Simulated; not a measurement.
Species: the phosphorus ion P2+. Configuration: [Ne] 3s2 3p0.75 3d0.25 (fractional occupations, a model configuration). All-electron calculation, Dirac Kohn-Sham, exchange-only B88, spin-unpolarised, spherical densities, point nucleus; open shells fill j = l - 1/2 first. Program: a radial shooting solver on a logarithmic mesh with Libxc functionals.

X-ray form factor f0, the Fourier transform of the density (f0(0) = 13):

sin(theta)/lambda (1/angstrom)  f0 (electrons)
0.05                                    12.733
0.1                                     12.037
0.15                                    11.133
0.2                                     10.215
0.25                                     9.391
0.3                                      8.689
0.4                                      7.575
0.5                                      6.652
0.6                                      5.793
0.8                                      4.261
1                                        3.116
1.25                                     2.229
1.5                                      1.752
2                                        1.336

The calculation behind this took 0.1 s (wall time) on one thread (processor not recorded).
